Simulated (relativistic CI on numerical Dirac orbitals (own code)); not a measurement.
## Ts LXXX: q coefficients and field-shift factors

Computed by Dirac-Coulomb-Breit CI, orbitals from a KLI potential per configuration, derivatives by finite differences, unscaled Slater integrals, QED left out (own radial code, finite nucleus).

Configurations in the expansion (outside the closed core [Ar] 3d10): 4s2.4p6.4d2, 4s2.4p6.4d.4f, 4s2.4p6.4f2, 4s2.4p5.4d3, 4s2.4p4.4d4, 4s.4p6.4d2.4f, 4s2.4p6.4f.5s, 4s2.4p6.4d.5s. Levels of other configurations are missing.

With x = (α/α₀)² − 1 an excitation energy changes as ω = ω₀ + qx; K = 2q/ω₀ is the relative enhancement. Terms are leading LS components, so labels can repeat. The field-shift factor is F = δν/δ⟨r²⟩ for the transition from the lowest level.

Lowest level 4s2.4p6.4d2 3F_2.

```tsv
Level	ω₀ (cm⁻¹)	q (cm⁻¹)	K	F (GHz/fm²)
4s2.4p6.4d2 3P_0	139158	15980	0.23	7.35
4s2.4p6.4d2 3F_3	1600417	1.712e+06	2.14	706
4s2.4p6.4d2 3P_2	1659975	1.714e+06	2.06	709
4s2.4p6.4d2 3P_1	1686698	1.72e+06	2.04	711
4s2.4p6.4d2 1G_4	1689283	1.71e+06	2.02	716
4s2.4p5.4d3 3D°_2	2714881	284500	0.21	826
4s2.4p5.4d3 3P°_1	2768199	299500	0.216	847
4s2.4p5.4d3 3P°_0	2770050	285100	0.206	848
4s2.4p5.4d3 3F°_3	2787185	282100	0.202	823
4s2.4p6.4d2 3F_4	3249153	3.425e+06	2.11	1420
4s2.4p6.4d2 1D_2	3297500	3.43e+06	2.08	1420
4s2.4p6.4d2 1S_0	3424884	3.435e+06	2.01	1440
4s2.4p5.4d3 5F°_3	4237753	1.985e+06	0.937	1530
```

At this charge energies of transitions that change n are usually good to better than 1 %, and those within a shell (Δn = 0) to a few per cent.
